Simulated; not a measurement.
Values are calculated unless marked as measured or tabulated.
Species: Tb II. Configuration: [Xe] 4f9 6s1.

Level of theory: Dirac Kohn-Sham, PBE, spin-unpolarised, spherical densities, point nucleus; open shells are shared between the two j in proportion to 2j + 1; speed of light set to 116.481 atomic units (0.85 times the physical value, a model run) (a radial shooting solver on a logarithmic mesh with Libxc functionals).

Energy parts (eV):
part                      energy
total                 -324958.72
kinetic                371109.70
electron-nucleus      -814194.57
Hartree                125270.80
exchange-correlation    -7144.64

Orbitals (lengths in bohr, moments of r in powers of bohr):
orbital	occ.	eigenvalue (eV)	<1/r>	<r>
1s1/2	2	-53279.26	77.53	0.02073
2s1/2	2	-8974.605	18.76	0.08752
2p1/2	2	-8519.373	18.70	0.07249
2p3/2	4	-7418.025	15.48	0.08235
3s1/2	2	-1999.839	6.733	0.2319
3p1/2	2	-1804.797	6.633	0.2216
3p3/2	4	-1576.471	5.818	0.2404
3d3/2	4	-1253.017	5.688	0.2128
3d5/2	6	-1206.405	5.503	0.2185
4s1/2	2	-405.4195	2.784	0.5267
4p1/2	2	-329.2360	2.669	0.5373
4p3/2	4	-278.1448	2.395	0.5801
4d3/2	4	-157.3661	2.168	0.6151
4d5/2	6	-148.7568	2.105	0.6301
4f5/2	3.85714	-8.7494	1.502	0.9113
4f7/2	5.14286	-7.7059	1.467	0.9424
5s1/2	2	-57.1898	1.045	1.286
5p1/2	2	-36.5260	0.9158	1.450
5p3/2	4	-29.9249	0.8182	1.597
6s1/2	1	-9.0421	0.3451	3.655

The highest occupied level is 4f7/2 at -7.706 eV. The density falls to 0.001 e/bohr^3 at r = 4.42 bohr.

The calculation behind this needed 0.25 s of wall time on one thread of Arm Neoverse N1. The host was shared, so the time is rough.
